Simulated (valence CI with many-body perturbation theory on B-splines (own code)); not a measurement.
## Level structure of Mc32+

Calculated by valence CI with perturbative core correlation (CI+MBPT): five valence electrons over a frozen Dirac-Fock core [Xe] 4f14 5d10, radial functions for each j: 7 s, 7 p, 7 d, 7 f, 4 g, 2 h, with the one-electron correlation potential Σ1 (screened to all orders), the two-electron term Σ2, the three-electron term Σ3, Breit, model QED; selected single and double excitations, second order for the rest, scaled by the run's own slope (own B-spline code, finite nucleus).

The last digits are not significant, and no measured levels were compared; by estimate large intervals hold to a few tenths of a per cent, small ones and those within an open d or f shell to about a per cent. Among the levels kept, up to 990 cm⁻¹ of a level comes from second order outside the variational space, and about a tenth of that is noise between levels of different J, which matters for small intervals. The start configuration was taken from a lighter ion of the sequence.

Levels 46 to 90 of 210, with energies above the lowest level, (5f5/2^5) J=5/2. "Leading %" is the weight of the configuration and term that name the level; weights of strongly mixed levels are sums over their largest components and can fall short. In the jj column 3d3/2^4 stands for four electrons in 3d with j = 3/2.

```tsv
No.	Configuration	Term	J	E (cm⁻¹)	Leading %	g	Second component	Leading jj
46	5f4 6s	4P	5/2	173760	26	1.416	22 % 5f4 6s 6S	5f5/2^3 5f7/2 6s (93 %)
47	5f4 6s	4K	11/2	173870	45	0.899	28 % 5f4 6s 4I	5f5/2^3 5f7/2 6s (94 %)
48	5f5	2N°	19/2	176150	36	1.032	30 % 5f5 4M°	5f5/2^3 5f7/2^2 (95 %)
49	5f5	4I°	11/2	176970	24	1.031	23 % 5f5 2H°	5f5/2^3 5f7/2^2 (93 %)
50	5f5	2N°	21/2	177630	46	1.034	33 % 5f5 2O°	5f5/2^3 5f7/2^2 (98 %)
51	5f5	4K°	13/2	178260	37	1.004	24 % 5f5 2K°	5f5/2^3 5f7/2^2 (95 %)
52	5f4 6s	2L	17/2	178410	28	1.076	25 % 5f4 6s 4K	5f5/2^3 5f7/2 6s (94 %)
53	5f5	2M°	17/2	179220	51	1.002	28 % 5f5 2L°	5f5/2^3 5f7/2^2 (98 %)
54	5f5	2K°	13/2	180240	31	1.023	23 % 5f5 4I°	5f5/2^3 5f7/2^2 (96 %)
55	5f5	4I°	9/2	181640	17	1.000	16 % 5f5 2G°	5f5/2^3 5f7/2^2 (76 %)
56	5f5	6F°	11/2	181760	27	1.112	22 % 5f5 2I°	5f5/2^3 5f7/2^2 (76 %)
57	5f4 6s	4L	13/2	181990	34	0.944	33 % 5f4 6s 2K	5f5/2^3 5f7/2 6s (93 %)
58	5f4 6s	2G	7/2	182490	34	0.977	16 % 5f4 6s 6G	5f5/2^3 5f7/2 6s (91 %)
59	5f4 6s	4F	3/2	182730	34	0.594	33 % 5f4 6s 2D	5f5/2^3 5f7/2 6s (95 %)
60	5f5	4G°	5/2	183430	38	0.857	29 % 5f5 4F°	5f5/2^3 5f7/2^2 (91 %)
61	5f4 6s	2L	15/2	183860	35	0.962	30 % 5f4 6s 4M	5f5/2^3 5f7/2 6s (96 %)
62	5f4 6s	4G	5/2	187720	50	0.844	16 % 5f4 6s 2F	5f5/2^3 5f7/2 6s (93 %)
63	5f4 6s	2F	5/2	188200	25	1.102	19 % 5f4 6s 4F	5f5/2^3 5f7/2 6s (93 %)
64	5f3 6s2	4I°	9/2	188570	40	0.890	23 % 5f3 6s2 2H°	5f5/2^3 6s^2 (67 %)
65	5f5	4G°	5/2	189950	39	1.105	23 % 5f5 6P°	5f5/2^3 5f7/2^2 (93 %)
66	5f5	4D°	7/2	190510	22	1.107	21 % 5f5 4F°	5f5/2^3 5f7/2^2 (87 %)
67	5f5	2K°	15/2	191090	39	1.071	24 % 5f5 4I°	5f5/2^3 5f7/2^2 (95 %)
68	5f4 6s	4G	11/2	191270	26	1.152	18 % 5f4 6s 2H	5f5/2^3 5f7/2 6s (90 %)
69	5f4 6s	4F	3/2	192600	22	1.174	20 % 5f4 6s 2P	5f5/2^3 5f7/2 6s (95 %)
70	5f5	2H°	11/2	195070	36	0.996	22 % 5f5 2I°	5f5/2^3 5f7/2^2 (93 %)
71	5f5	2D°	3/2	196070	28	1.253	17 % 5f5 4F°	5f5/2^3 5f7/2^2 (95 %)
72	5f4 6s	4I	9/2	196110	28	0.980	18 % 5f4 6s 2H	5f5/2^3 5f7/2 6s (95 %)
73	5f5	4H°	7/2	196660	30	0.926	26 % 5f5 2G°	5f5/2^3 5f7/2^2 (92 %)
74	5f4 6s	4F	9/2	200350	25	1.211	16 % 5f4 6s 2G	5f5/2^3 5f7/2 6s (86 %)
75	5f5	2H°	11/2	200660	35	1.066	25 % 5f5 4H°	5f5/2^3 5f7/2^2 (93 %)
76	5f5	2G°	9/2	201240	24	1.038	23 % 5f5 4F°	5f5/2^3 5f7/2^2 (87 %)
77	5f5	4G°	7/2	201260	28	1.124	23 % 5f5 2F°	5f5/2^3 5f7/2^2 (88 %)
78	5f5	2D°	5/2	201740	36	1.189	29 % 5f5 4F°	5f5/2^3 5f7/2^2 (95 %)
79	5f5	2I°	13/2	203540	28	1.049	23 % 5f5 2K°	5f5/2^3 5f7/2^2 (93 %)
80	5f4 6s	6D	3/2	207060	53	1.717	30 % 5f4 6s 4P	5f5/2^3 5f7/2 6s (92 %)
81	5f5	4F°	3/2	207200	18	0.951	16 % 5f3 6s2 2D°	5f5/2^3 5f7/2^2 (54 %)
82	5f4 6s	2G	7/2	210800	30	0.981	17 % 5f4 6s 4H	5f5/2^3 5f7/2 6s (96 %)
83	5f5	4P°	1/2	211900	50	1.435	35 % 5f5 4D°	5f5/2^3 5f7/2^2 (96 %)
84	5f5	6P°	7/2	217620	36	1.226	20 % 5f5 2G°	5f5/2^3 5f7/2^2 (74 %)
85	5f4 6s	6G	9/2	218520	22	1.214	16 % 5f4 6s 4F	5f5/2^3 5f7/2 6s (77 %)
86	5f5	4I°	13/2	219750	21	1.101	18 % 5f5 2I°	5f5/2^3 5f7/2^2 (72 %)
87	5f5	4G°	9/2	220170	21	1.047	17 % 5f5 4H°	5f5/2^3 5f7/2^2 (79 %)
88	5f4 6s	4F	7/2	222700	19	1.162	17 % 5f4 6s 6D	5f5/2^3 5f7/2 6s (79 %)
89	5f4 6s	4H	13/2	223950	33	1.154	20 % 5f4 6s 2I	5f5/2^3 5f7/2 6s (76 %)
90	5f5	4I°	11/2	224560	21	1.094	19 % 5f5 2H°	5f5/2^2 5f7/2^3 (51 %)
```

Where two levels of one J and parity lie close, their mixing, g and order are uncertain.

Timing: the run behind this took 21 min (wall time) on one thread of Intel Xeon at 2.3 GHz. The host was shared, so the time is rough.
